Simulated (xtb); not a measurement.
HTe, charge +1, singlet, from a rough starting geometry (a state made from the parent by changing its charge); GFN2-xTB (xtb).

xtb was given this input:
```
$ xtb mol.xyz --gfn 2 --chrg 1 --opt vtight --json

# file mol.xyz
2

Te     0.05690769    -0.03180909    -0.80339153
H     -0.11884182     0.00833405     0.78521032
```

Output, abridged:

```
   ID    Z sym.   atoms
    1   52 Te     1
    2    1 H      2

           -------------------------------------------------
          |                Calculation Setup                |
           -------------------------------------------------

           -------------------------------------------------
          |                 G F N 2 - x T B                 |
           -------------------------------------------------

          ...................................................
          :                      SETUP                      :
          :.................................................:
          :  # basis functions                  11          :
          :  # atomic orbitals                  10          :
          :  # shells                            4          :
          :  # electrons                         6          :
          :  max. iterations                   250          :
          :  Hamiltonian                  GFN2-xTB          :
          :  restarted?                      false          :
          :  GBSA solvation                  false          :
          :  PC potential                    false          :
          :  electronic temp.          300.0000000     K    :
          :  accuracy                    1.0000000          :
          :  -> integral cutoff          0.2500000E+02      :
          :  -> integral neglect         0.1000000E-07      :
          :  -> SCF convergence          0.1000000E-05 Eh   :
          :  -> wf. convergence          0.1000000E-03 e    :
          :  Broyden damping             0.4000000          :
          :  net charge                          1          :
          :  unpaired electrons                  0          :
          ...................................................

 iter      E             dE          RMSdq      gap      omega  full diag
   1     -2.9537697 -0.295377E+01  0.217E+01    0.00       0.0  T
   2     -2.9802070 -0.264373E-01  0.104E+01    0.00       1.0  T
   3     -2.9803397 -0.132690E-03  0.236E+00    0.00       1.0  T
   4     -2.9805496 -0.209848E-03  0.288E-01    0.00       1.0  T
   5     -2.9805647 -0.151310E-04  0.117E-01    0.00       1.0  T
   6     -2.9805669 -0.222178E-05  0.126E-02    0.00       5.6  T
   7     -2.9805670 -0.330288E-07  0.713E-03    0.00       9.9  T
   8     -2.9805670 -0.366021E-08  0.355E-04    0.00     199.0  T
   9     -2.9805670 -0.142961E-10  0.138E-05    0.00    5138.7  T

   *** convergence criteria satisfied after 9 iterations ***

         :::::::::::::::::::::::::::::::::::::::::::::::::::::
         ::                     SUMMARY                     ::
         :::::::::::::::::::::::::::::::::::::::::::::::::::::
         :: total energy              -2.973397437151 Eh    ::
         :: gradient norm              0.029749633621 Eh/a0 ::
         :: HOMO-LUMO gap              0.000000001020 eV    ::
         ::.................................................::
         :: SCC energy                -2.980566957481 Eh    ::
         :: -> isotropic ES            0.206038593647 Eh    ::
         :: -> anisotropic ES         -0.007325547949 Eh    ::
         :: -> anisotropic XC         -0.002379543005 Eh    ::
         :: -> dispersion             -0.000102493096 Eh    ::
         :: repulsion energy           0.007169520330 Eh    ::
         :: add. restraining           0.000000000000 Eh    ::
         :: total charge               1.000000000000 e     ::
         :::::::::::::::::::::::::::::::::::::::::::::::::::::

      -----------------------------------------------------------
     |                   =====================                   |
     |                        A N C O P T                        |
     |                   =====================                   |
     |               Approximate Normal Coordinate               |
     |                Rational Function Optimizer                |
      -----------------------------------------------------------
      -----------------------------------------------------------
     |                   =====================                   |
     |                        A N C O P T                        |
     |                   =====================                   |
     |               Approximate Normal Coordinate               |
     |                Rational Function Optimizer                |
      -----------------------------------------------------------

          ...................................................
          :                      SETUP                      :
          :.................................................:
          :   optimization level         verytight          :
          :   max. optcycles                   200          :
          :   ANC micro-cycles                  20          :
          :   degrees of freedom                 1          :
          :.................................................:
          :   RF solver                   davidson          :
          :   write xtbopt.log                true          :
          :   linear (good luck)              true          :
          :   energy convergence         0.1000000E-06 Eh   :
          :   grad. convergence          0.2000000E-03 Eh/α :
          :   maxmium RF displ.          1.0000000          :
          :   Hlow (freq-cutoff)         0.1000000E-01      :
          :   Hmax (freq-cutoff)         5.0000000          :
          :   S6 in model hess.         20.0000000          :
          ...................................................

generating ANC from exact Hessian ...
Using Lindh-Hessian (1995)
 Shifting diagonal of input Hessian by    0.0000000000000000
 Lowest  eigenvalues of input Hessian
    0.000000    0.000000    0.000000    0.000000    0.000000    0.272699
 Highest eigenvalues
    0.000000    0.000000    0.000000    0.000000    0.000000    0.272699

........................................................................
[...]
 * total energy  :    -2.9733974 Eh     change       -0.1243450E-13 Eh
 * total energy  :    -2.9748948 Eh     change       -0.1497355E-02 Eh
 * total energy  :    -2.9748950 Eh     change       -0.2244210E-06 Eh
 * total energy  :    -2.9748950 Eh     change       -0.7046691E-08 Eh
   *** GEOMETRY OPTIMIZATION CONVERGED AFTER 4 ITERATIONS ***
[...]

 selected dihedral angles (degree)
 ---------------------------------

           -------------------------------------------------
          |                Final Singlepoint                |
           -------------------------------------------------

          ...................................................
          :                      SETUP                      :
          :.................................................:
          :  # basis functions                  11          :
          :  # atomic orbitals                  10          :
          :  # shells                            4          :
          :  # electrons                         6          :
          :  max. iterations                   250          :
          :  Hamiltonian                  GFN2-xTB          :
          :  restarted?                      false          :
          :  GBSA solvation                  false          :
          :  PC potential                    false          :
          :  electronic temp.          300.0000000     K    :
          :  accuracy                    1.0000000          :
          :  -> integral cutoff          0.2500000E+02      :
          :  -> integral neglect         0.1000000E-07      :
          :  -> SCF convergence          0.1000000E-05 Eh   :
          :  -> wf. convergence          0.1000000E-03 e    :
          :  Broyden damping             0.4000000          :
          :  net charge                          1          :
          :  unpaired electrons                  0          :
          ...................................................

 iter      E             dE          RMSdq      gap      omega  full diag
   1     -2.9786105 -0.297861E+01  0.457E-06    0.00       0.0  T
   2     -2.9786105 -0.599520E-13  0.269E-06    0.00   26240.3  T
   3     -2.9786105  0.710543E-14  0.498E-07    0.00  100000.0  T

   *** convergence criteria satisfied after 3 iterations ***

         :::::::::::::::::::::::::::::::::::::::::::::::::::::
         ::                     SUMMARY                     ::
         :::::::::::::::::::::::::::::::::::::::::::::::::::::
         :: total energy              -2.974895023135 Eh    ::
         :: gradient norm              0.000000124112 Eh/a0 ::
         :: HOMO-LUMO gap              0.000000001384 eV    ::
         ::.................................................::
         :: SCC energy                -2.978610516510 Eh    ::
         :: -> isotropic ES            0.203474899702 Eh    ::
         :: -> anisotropic ES         -0.008381565954 Eh    ::
         :: -> anisotropic XC         -0.002637948619 Eh    ::
         :: -> dispersion             -0.000102360820 Eh    ::
         :: repulsion energy           0.003715493375 Eh    ::
         :: add. restraining           0.000000000000 Eh    ::
         :: total charge               1.000000000000 e     ::
         :::::::::::::::::::::::::::::::::::::::::::::::::::::

           -------------------------------------------------
          |                Property Printout                |
           -------------------------------------------------

    * Orbital Energies and Occupations

         #    Occupation            Energy/Eh            Energy/eV
      -------------------------------------------------------------
         1        2.0000           -1.2967530             -35.2864
         2        2.0000           -0.8754180             -23.8213
         3        1.0000           -0.8134308             -22.1346 (HOMO)
         4        1.0000           -0.8134308             -22.1346 (LUMO)
         5                         -0.6110186             -16.6267
         6                         -0.4848067             -13.1923
         7                         -0.4848067             -13.1923
         8                         -0.4559905             -12.4081
         9                         -0.4559905             -12.4081
        10                          0.0868620               2.3636
      -------------------------------------------------------------
                  HL-Gap            0.0000000 Eh            0.0000 eV
             Fermi-level           -0.8134308 Eh          -22.1346 eV

     #   Z          covCN         q      C6AA      α(0)
     1  52 Te       0.943     0.520   388.686    36.742
     2   1 H        0.943     0.480     0.356     0.932

 Mol. C6AA /au·bohr⁶  :        412.300414
 Mol. C8AA /au·bohr⁸  :      40273.691390
 Mol. α(0) /au        :         37.674584

Wiberg/Mayer (AO) data.
largest (>0.10) Wiberg bond orders for each atom

 ---------------------------------------------------------------------------
     #   Z sym  total        # sym  WBO       # sym  WBO       # sym  WBO
 ---------------------------------------------------------------------------
     1  52 Te   0.770 --     2 H    0.770
     2   1 H    0.770 --     1 Te   0.770
 ---------------------------------------------------------------------------

Topologies differ in total number of bonds
Writing topology from bond orders to xtbtopo.mol

molecular dipole:
                 x           y           z       tot (Debye)
 q only:       -0.051      -0.024      -0.082
   full:        0.005      -0.037      -0.590       1.503
molecular quadrupole (traceless):
                xx          xy          yy          xz          yz          zz
 q only:       -1.214      -0.009      -1.260      -0.406       0.097       2.474
  q+dip:       -2.240      -0.018      -2.312      -0.706       0.193       4.552
   full:       -1.217      -0.009      -1.252      -0.359       0.113       2.469

optimized geometry written to: xtbopt.xyz

           -------------------------------------------------
          | TOTAL ENERGY               -2.974895023135 Eh   |
          | GRADIENT NORM               0.000000124112 Eh/α |
          | HOMO-LUMO GAP               0.000000001384 eV   |
           -------------------------------------------------

normal termination of xtb
```
